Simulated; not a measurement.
Values are calculated unless marked as measured or tabulated.
Md79+, 22 electrons, occupied as [Ar] 3d4.

Code: a radial shooting solver on a logarithmic mesh with Libxc functionals. Model: scalar-relativistic Kohn-Sham, LDA (Slater exchange, VWN5 correlation), spin-polarised, spherical densities, finite nucleus; open shells are filled with parallel spins first (spin-orbit coupling, left out, can overturn this in heavy ions); Fermi nuclear charge, rms radius 5.89 fm (estimated from 0.836 A^(1/3) + 0.57 fm).

Energy parts (Ry):
| part | energy |
|---|---|
| total | -56350.1888 |
| kinetic | 72120.0688 |
| electron-nucleus | -133694.7491 |
| Hartree | 5804.2205 |
| exchange-correlation | -579.7290 |

Orbitals (lengths in bohr, moments of r in powers of bohr; r(max) is where P^2 peaks):
orbital  occ.  eigenvalue (Ry)  <1/r>      <r>    r(max)
1s up       1        -11230.89  146.6  0.01181  0.006782
1s down     1        -11230.82  146.6  0.01181  0.006782
2s up       1        -2565.494  34.80  0.04931   0.04148
2s down     1        -2563.485  34.82  0.04928   0.04147
2p up       3        -2150.110  27.40  0.04721   0.03648
2p down     3        -2148.273  27.42  0.04717   0.03646
3s up       1        -977.7409  13.26   0.1233    0.1158
3s down     1        -975.0645  13.24   0.1234    0.1158
3p up       3        -860.9802  11.22   0.1276    0.1197
3p down     3        -858.4458  11.20   0.1278    0.1198
3d up       4        -785.1620  10.29   0.1151   0.09693
3d down     0        -782.0546  10.27   0.1153   0.09703

The highest occupied level is 3d up at -10682.7 eV. The density falls to 0.001 e/bohr^3 at r = 0.43 bohr. Summed over all electrons, <r^2> = 0.2322 bohr^2, which gives a Langevin (diamagnetic) susceptibility term of -0.184 x 10^-6 cm^3/mol. The electron density at the nucleus is 1.478e+07 e/bohr^3 (large components only). The spin density at the nucleus is -619 e/bohr^3 (1s -135, 2s -1358, 3s 874). Spin moment in Bohr magnetons: 4. For comparison, the ionisation energy in NIST's Atomic Spectra Database is 10930 eV (theoretical). In exact Kohn-Sham theory the highest level is minus the ionisation energy, but local and semilocal functionals leave it too shallow, through self-interaction and a potential that decays too fast; potentials with the right tail come closer.

Time and hardware: the calculation behind this needed 0.12 s on one thread (processor not recorded).
